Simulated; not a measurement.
Lr III, 101 electrons, occupied as [Rn] 5f14 7s(up 0.75, down 0.25) (fractional occupations, a model configuration).

Method: non-relativistic Kohn-Sham, PBEsol, spin-polarised, spherical densities, point nucleus; relativity is left out, which matters for an element this heavy; computed with a radial shooting solver on a logarithmic mesh with Libxc functionals.

Energy parts (eV):
total: -913115.08
kinetic: 912937.23
electron-nucleus: -2165835.10
Hartree: 353893.45
exchange-correlation: -14110.66

Orbitals (lengths in bohr, moments of r in powers of bohr; r(max) is where P^2 peaks; r(90%) holds 90 % of the orbital's charge):
| orbital | occ. | eigenvalue (eV) | r(90%) | <r^4> | r(max) |
|---|---|---|---|---|---|
| 1s up | 1 | -126995.4 | 0.0261 | 2.079e-07 | 0.009746 |
| 1s down | 1 | -126995.4 | 0.0261 | 2.079e-07 | 0.009746 |
| 2s up | 1 | -22543.65 | 0.0935 | 0.00003193 | 0.05257 |
| 2s down | 1 | -22543.64 | 0.0935 | 0.00003193 | 0.05257 |
| 2p up | 3 | -21896.86 | 0.0829 | 0.00001965 | 0.04062 |
| 2p down | 3 | -21896.86 | 0.0829 | 0.00001965 | 0.04062 |
| 3s up | 1 | -5899.376 | 0.219 | 0.0009910 | 0.1411 |
| 3s down | 1 | -5899.375 | 0.219 | 0.0009910 | 0.1411 |
| 3p up | 3 | -5574.444 | 0.212 | 0.0008494 | 0.1318 |
| 3p down | 3 | -5574.442 | 0.212 | 0.0008494 | 0.1318 |
| 3d up | 5 | -4966.595 | 0.189 | 0.0005289 | 0.1022 |
| 3d down | 5 | -4966.593 | 0.189 | 0.0005289 | 0.1022 |
| 4s up | 1 | -1582.178 | 0.448 | 0.01763 | 0.3032 |
| 4s down | 1 | -1582.174 | 0.448 | 0.01763 | 0.3032 |
| 4p up | 3 | -1426.026 | 0.449 | 0.01769 | 0.2990 |
| 4p down | 3 | -1426.023 | 0.449 | 0.01769 | 0.2990 |
| 4d up | 5 | -1133.043 | 0.449 | 0.01730 | 0.2850 |
| 4d down | 5 | -1133.039 | 0.449 | 0.01730 | 0.2850 |
| 4f up | 7 | -722.0588 | 0.435 | 0.01510 | 0.2364 |
| 4f down | 7 | -722.0558 | 0.435 | 0.01510 | 0.2364 |
| 5s up | 1 | -359.2867 | 0.890 | 0.2784 | 0.6051 |
| 5s down | 1 | -359.2810 | 0.890 | 0.2784 | 0.6051 |
| 5p up | 3 | -294.4316 | 0.926 | 0.3247 | 0.6181 |
| 5p down | 3 | -294.4254 | 0.926 | 0.3247 | 0.6181 |
| 5d up | 5 | -178.5018 | 1.02 | 0.4800 | 0.6484 |
| 5d down | 5 | -178.4937 | 1.02 | 0.4799 | 0.6484 |
| 6s up | 1 | -60.9206 | 2.04 | 7.618 | 1.298 |
| 6s down | 1 | -60.8783 | 2.04 | 7.578 | 1.298 |
| 6p up | 3 | -42.8984 | 2.32 | 12.53 | 1.415 |
| 6p down | 3 | -42.8293 | 2.31 | 12.38 | 1.415 |
| 5f up | 7 | -38.9771 | 1.44 | 1.973 | 0.7358 |
| 5f down | 7 | -38.9599 | 1.44 | 1.963 | 0.7357 |
| 7s up | 0.75 | -15.4791 | 4.99 | 269.2 | 3.222 |
| 7s down | 0.25 | -14.9800 | 5.00 | 271.1 | 3.204 |

The highest occupied level is 7s down at -14.980 eV. Virial ratio -V/T = 2.00019. Spin moment in Bohr magnetons: 0.5. The electron density at the nucleus is 7.913e+05 e/bohr^3. Summed over all electrons, <r^2> = 62.99 bohr^2, which gives a Langevin (diamagnetic) susceptibility term of -49.9 x 10^-6 cm^3/mol.

Cost: the calculation behind this took 0.43 s (wall time) on one thread (processor not recorded).
